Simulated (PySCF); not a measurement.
Molecule: 3-fluoroaniline, C6H6FN.

Numbering as in the mapped SMILES `[NH2:1][c:2]1[cH:3][cH:4][cH:5][c:6]([F:7])[cH:8]1`. Hydrogens are named by the atom that carries them.

Geometry PBE0-D3(BJ)/def2-SVP throughout; GIAO in PySCF, gas phase, one conformer, non-relativistic; equivalent atoms averaged; basis pcSseg-1.

Q: How do the absolute shieldings σ depend on the functional? (a selection of nuclei; ppm; last column core-seconds on shared hosts with different chips, so compare them loosely; the GGAs took longer than the global hybrids here, which isn't the general rule, and the cause wasn't traced)

A: 
```csv
functional,kind,C6,C4,C3,C5,C8,F7,H(C8),H(C3),H(N1),core-s
HF,Hartree–Fock,17.7,47.3,79.8,83.3,87.3,336.6,25.22,25.31,28.41,6.5
PBE,GGA,9.4,47.4,70.9,74.2,79.3,265.8,25.22,25.12,28.10,21
BP86,GGA,8.8,47.1,70.7,73.9,78.9,268.6,25.28,25.20,28.17,21
KT2,GGA,20.8,58.8,81.0,84.1,88.9,273.5,25.25,25.22,28.14,21
B97-D,GGA,12.9,50.4,73.3,76.5,81.4,275.5,25.49,25.41,28.31,21
PBE0,global hybrid,12.5,48.1,73.0,76.2,81.1,288.6,25.06,25.02,28.11,19
B97-2,global hybrid,15.0,50.5,74.8,78.0,82.7,289.9,25.24,25.20,28.23,13
LC-wPBE,range-separated hybrid,10.1,44.7,73.0,75.7,80.6,299.8,24.97,24.95,28.20,28
```

Q: Which nucleus among those listed moves most, in ppm?

A: F7 (aryl fluorine): from 265.8 ppm with PBE to 336.6 ppm with HF. The smallest spread is 0.30 ppm, at H(N1). Proton shifts span only some 12 ppm, so a few tenths of a ppm matter as much there as several ppm in carbon.
